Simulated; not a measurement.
`[CH3][Sn]([F])([F])[SH]` + CH₄ → `[CH3][Sn]([CH3])([F])[F]` + H₂S at 400 K and 1 bar (formal exchange of groups at the Sn–S bond).

Calculated with an electronic-structure code (gas phase, PBE0-D4/def2-TZVP geometries, no zero-point term in ΔE). CCSD(T)/CBS is the MP2 limit (def2-TZVPP, def2-QZVPP) plus CCSD(T) − MP2 in def2-TZVPP, frozen cores. This one scheme is used for every species. def2 core potentials past Kr. For Sn outer-core shells are correlated without core-valence functions, which leaves a few kJ/mol of doubt a bond. One conformer a species, not always the lowest.

| species | CCSD(T)/CBS energy (Eh) | H − E (kJ/mol) | S (J/(mol·K)) |
| --- | --- | --- | --- |
| `[CH3][Sn]([F])([F])[SH]` | -851.95646 | 167.7 | 443.4 |
| CH₄ | -40.46206 | 131.3 | 197.2 |
| `[CH3][Sn]([CH3])([F])[F]` | -493.41870 | 238.7 | 431.5 |
| H₂S | -398.97279 | 53.4 | 215.9 |

H − E and S are ideal-gas, rigid-rotor, harmonic terms from PBE0-D4/def2-TZVP, for one conformer and one mirror image of each species. 1 Eh = 2625.50 kJ/mol, R = 8.31446 J/(mol·K).

Q: By hand: ΔE, ΔH, ΔS and ΔG.

A: ΔE = (-493.41870) + (-398.97279) − (-851.95646) − (-40.46206) = 0.02703 Eh = 71.0 kJ/mol. Δ(H − E) = 238.7 + 53.4 − 167.7 − 131.3 = -6.9, so ΔH = 64.1 kJ/mol. ΔS = 431.5 + 215.9 − 443.4 − 197.2 = 6.8 J/(mol·K). ΔG = 64.1 − 400 × (6.8)/1000 = 61.4 kJ/mol.

Q: By hand: the equilibrium constant, and the temperature at which ΔG would vanish if ΔH and ΔS stayed fixed.

A: log₁₀ K = −ΔG/(RT ln 10) = -8.0. ΔG = 0 at ΔH/ΔS = 9426 K, far beyond where these terms or the molecules hold.

The number of gas molecules stays the same, so ΔS is small and ΔH decides. A doubt of 5 kJ/mol in ΔE shifts log₁₀ K by 0.7 here. Other conformers and mirror images would add mixing entropy, several J/(mol·K) or more a flexible species. Modes under 60 cm⁻¹, often nearly free rotors, make the harmonic entropy too high. These are equilibria of isolated gas molecules and say nothing of rates. Largest T1 diagnostic: 0.013 (customary marks: 0.02 for closed shells, 0.045 for open ones).

Wall times of runs on species here (3 to 11 atoms): PBE0-D4/def2-TZVPP single point (4 runs), 0.25 to 3.4 s each on 2 to 4 threads; CCSD(T)/def2-QZVPP single point (2 runs), 4.8 to 8 s each on 2 threads; PBE0-D4/def2-TZVP relaxation (4 runs), 0.6 s to 3.1 min each on 2 to 4 threads; MP2/def2-QZVPP single point (2 runs), 18 to 19 s each on 4 threads; PBE0-D4/def2-TZVP vibrational analysis (4 runs), 1.7 s to 2.6 min each on 2 to 4 threads; CCSD(T)/def2-TZVPP single point (4 runs), 0.3 s to 4.4 min each on 2 to 4 threads. The processor wasn't recorded. The program was a development build.
